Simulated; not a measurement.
FSn, charge +1, singlet, at a GFN2-xTB geometry (such geometries of metal compounds can be far from the true shape) (core potentials on Sn).

The input:
Input:
```yaml
crystal:
  periodic: [false, false, false]
  atoms:
    - {symbol: Sn, position_ang: [-0.00000000, -0.00000000, -0.31245265]}
    - {symbol: F, position_ang: [0.00000000, 0.00000000, 1.73584808]}
basis:
  gaussian:
    orbitals: def2-TZVP
hamiltonian:
  xc: pbe0
total_charge: 1
accuracy: high
```

### Question
What does this run give for the number of basis functions, total energy?

### Answer

```
Item                              Value
-------------------------  ------------
number of basis functions            81
total energy               -313.8405 Eh
```
